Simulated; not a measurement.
Species: Am2+. Configuration: [Rn] 5f7.

All-electron calculation, scalar-relativistic Kohn-Sham, MS2 meta-GGA, spin-polarised, spherical densities, finite nucleus; open shells are filled with parallel spins first (spin-orbit coupling, left out, can overturn this in heavy ions); meta-GGA in the generalised Kohn-Sham scheme; Fermi nuclear charge, rms radius 5.9048 fm. Program: a radial shooting solver on a logarithmic mesh with Libxc functionals.

Energy parts (hartree):
| part | energy |
|---|---|
| total | -30365.1660 |
| kinetic | 36159.2443 |
| electron-nucleus | -77237.8834 |
| Hartree | 11211.7465 |
| exchange-correlation | -498.2733 |

Orbitals (lengths in bohr, moments of r in powers of bohr; r(max) is where P^2 peaks; r(90%) holds 90 % of the orbital's charge):
| orbital | occ. | eigenvalue (hartree) | r(max) | <r> | <r^4> | r(90%) |
|---|---|---|---|---|---|---|
| 1s down | 1 | -4611.504 | 0.007657 | 0.01301 | 1.649e-07 | 0.0242 |
| 1s up | 1 | -4611.504 | 0.007657 | 0.01301 | 1.649e-07 | 0.0242 |
| 2s up | 1 | -873.8697 | 0.04592 | 0.05457 | 0.00002219 | 0.0854 |
| 2s down | 1 | -873.8688 | 0.04592 | 0.05457 | 0.00002219 | 0.0854 |
| 2p up | 3 | -717.8519 | 0.03962 | 0.05131 | 0.00002089 | 0.0840 |
| 2p down | 3 | -717.8509 | 0.03962 | 0.05131 | 0.00002089 | 0.0840 |
| 3s up | 1 | -223.4602 | 0.1302 | 0.1408 | 0.0007803 | 0.207 |
| 3s down | 1 | -223.4410 | 0.1302 | 0.1408 | 0.0007801 | 0.207 |
| 3p up | 3 | -180.4005 | 0.1338 | 0.1458 | 0.0009548 | 0.218 |
| 3p down | 3 | -180.3775 | 0.1338 | 0.1458 | 0.0009546 | 0.218 |
| 3d up | 5 | -144.7838 | 0.1096 | 0.1329 | 0.0007416 | 0.206 |
| 3d down | 5 | -144.7635 | 0.1096 | 0.1329 | 0.0007414 | 0.206 |
| 4s up | 1 | -58.47324 | 0.2896 | 0.3039 | 0.01547 | 0.434 |
| 4s down | 1 | -58.45913 | 0.2896 | 0.3039 | 0.01547 | 0.434 |
| 4p up | 3 | -44.39941 | 0.3108 | 0.3285 | 0.02181 | 0.474 |
| 4p down | 3 | -44.38693 | 0.3108 | 0.3285 | 0.02179 | 0.474 |
| 4d up | 5 | -30.82178 | 0.3136 | 0.3404 | 0.02720 | 0.503 |
| 4d down | 5 | -30.80469 | 0.3137 | 0.3404 | 0.02716 | 0.503 |
| 4f up | 7 | -16.70306 | 0.2710 | 0.3339 | 0.02983 | 0.515 |
| 4f down | 7 | -16.67384 | 0.2711 | 0.3338 | 0.02972 | 0.515 |
| 5s up | 1 | -13.49325 | 0.5973 | 0.6278 | 0.2706 | 0.884 |
| 5s down | 1 | -13.41630 | 0.5967 | 0.6264 | 0.2680 | 0.882 |
| 5p up | 3 | -9.11249 | 0.6653 | 0.7078 | 0.4492 | 1.01 |
| 5p down | 3 | -9.00918 | 0.6638 | 0.7054 | 0.4435 | 1.00 |
| 5d up | 5 | -4.63645 | 0.7478 | 0.8258 | 0.9038 | 1.20 |
| 5d down | 5 | -4.49894 | 0.7441 | 0.8225 | 0.8978 | 1.20 |
| 6s up | 1 | -2.40666 | 1.266 | 1.385 | 6.599 | 1.97 |
| 6s down | 1 | -2.28039 | 1.275 | 1.409 | 7.140 | 2.01 |
| 6p up | 3 | -1.37780 | 1.523 | 1.720 | 16.48 | 2.48 |
| 6p down | 3 | -1.28574 | 1.543 | 1.751 | 17.87 | 2.53 |
| 5f up | 7 | -0.63554 | 0.9600 | 1.305 | 9.769 | 2.12 |
| 5f down | 0 | -0.47969 | 0.9574 | 1.368 | 14.29 | 2.28 |

The highest occupied level is 5f up at -17.294 eV. For comparison, the ionisation energy in NIST's Atomic Spectra Database is 21.7 eV (semi-empirical). In exact Kohn-Sham theory the highest level is minus the ionisation energy, but local and semilocal functionals leave it too shallow, through self-interaction and a potential that decays too fast; potentials with the right tail come closer. The spin density at the nucleus is 28.94 e/bohr^3 (1s 0.17, 2s -2.41, 3s -25.31, 4s 22.08, 5s -56.96, 6s 91.37). The electron density at the nucleus is 8.747e+06 e/bohr^3 (large components only). Spin moment in Bohr magnetons: 7.

The run behind this took 0.24 s of wall time on one thread (processor not recorded).
